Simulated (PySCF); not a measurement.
## Two-component Hartree-Fock for No⁸³⁺ (nobelium, charge +83)

Start: [Ar] 3d1; 3d3/2 filled at m_j = +3/2. Calculated with PySCF 2.14 in an even-tempered Gaussian basis (14 s from 36 bohr⁻², ratio 2.8; 13 p from 46 bohr⁻², ratio 2.8; 8 d from 46 bohr⁻², ratio 2.8; 3 f from 140 bohr⁻², ratio 3): generalised Hartree-Fock with the X2C-1e Hamiltonian and a Gaussian nucleus; one run each with spin-orbit coupling (SO) switched off, then screened by Boettger's factors.

| spinor shell | electrons | ε, spin-free (eV) | ε, screened SO (eV) | weight of nominal j (screened SO) | rms radius, screened SO (bohr) |
| --- | --- | --- | --- | --- | --- |
| 1s1/2 | 2 | -157939.0 | -157786.5 | 1.000 | 0.0129 |
| 2s1/2 | 2 | -36923.8 | -36874.8 | 1.000 | 0.0521 |
| 2p1/2 | 2 | -31018.7 | -35977.5 | 1.000 | 0.0431 |
| 2p3/2 | 4 | -31018.7 | -29406.6 | 1.000 | 0.0538 |
| 3s1/2 | 2 | -14360.3 | -14345.3 | 1.000 | 0.130 |
| 3p1/2 | 2 | -12670.0 | -13991.4 | 1.000 | 0.121 |
| 3d3/2 | 1 | -11643.4 | -11849.2 | 1.000 | 0.118 |

(1) Where does 3p3/2 lie, and what is the 3p spin-orbit splitting (screened SO)?

| quantity | spin-free | screened SO |
| --- | --- | --- |
| E (hartree) | -27628.30300 | -27805.90450 |
| M_J | 3/2 | 3/2 |
| ⟨J²⟩ | 4.025 | 3.750 |
| ⟨L²⟩ | 6.000 | 6.267 |
| ⟨S²⟩ | 0.750 | 1.017 |

Each row is a mean over spinors that exchange with the open shell spreads, by up to 41.185 eV (3p1/2).

Breit and QED terms are absent; they matter most for the inner s and p1/2 levels.

Densities and radii are taken from the X2C orbitals without a picture-change correction, which distorts them close to the nucleus.

Without spin-orbit coupling the j labels of p, d and f shells carry no meaning; the spin-free column gives the mean over the occupied spinors of each nl shell, and its ⟨J²⟩ belongs to a mixture of degenerate components.

Results:

(1) At -12222.8 eV, 1768.5 eV above 3p1/2.
